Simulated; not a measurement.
Values are calculated unless marked as measured or tabulated.
Species: Np2+. Configuration: [Rn] 5f5.

Code: a radial shooting solver on a logarithmic mesh with Libxc functionals. Model: scalar-relativistic Kohn-Sham, r2SCAN, spin-unpolarised, spherical densities, finite nucleus; meta-GGA in the generalised Kohn-Sham scheme; Fermi nuclear charge, rms radius 5.7436 fm.

Energy parts (hartree):
total: -28751.0642
kinetic: 33921.9691
electron-nucleus: -72843.1587
Hartree: 10651.3800
exchange-correlation: -481.2545

Orbitals (lengths in bohr, moments of r in powers of bohr; <r^-3> diverges for s and p1/2; r(max) is where P^2 peaks; r(90%) holds 90 % of the orbital's charge):
orbital  occ.  eigenvalue (hartree)  r(90%)    r(max)  <r^-3>      <r^2>
1s          2             -4379.320  0.0249  0.007970       -  0.0002541
2s          2             -823.9164  0.0882   0.04750       -   0.003788
2p          6             -682.3136  0.0862   0.04070   49760   0.003405
3s          2             -209.5970   0.214    0.1344       -    0.02423
3p          6             -170.2495   0.224    0.1374   12150    0.02609
3d         10             -136.5007   0.211    0.1126    1333    0.02178
4s          2             -54.34783   0.450    0.2994       -     0.1116
4p          6             -41.45376   0.489    0.3202    3211     0.1304
4d         10             -28.57408   0.520    0.3233   322.2     0.1424
4f         14             -15.01619   0.537    0.2811   72.15     0.1412
5s          2             -12.44674   0.924    0.6219       -     0.4794
5p          6              -8.45385    1.05    0.6904   758.3     0.6093
5d         10              -4.24360    1.26    0.7787   62.48     0.8496
6s          2              -2.25034    2.08     1.331       -      2.377
6p          6              -1.30774    2.59     1.594   117.8      3.618
5f          5              -0.51036    2.39     1.030   5.838      2.637

The highest occupied level is 5f at -13.888 eV. The electron density at the nucleus is 7.463e+06 e/bohr^3 (large components only). The density falls to 0.001 e/bohr^3 at r = 3.78 bohr.

Cost: the calculation behind this needed 0.18 s of wall time on one thread (processor not recorded).
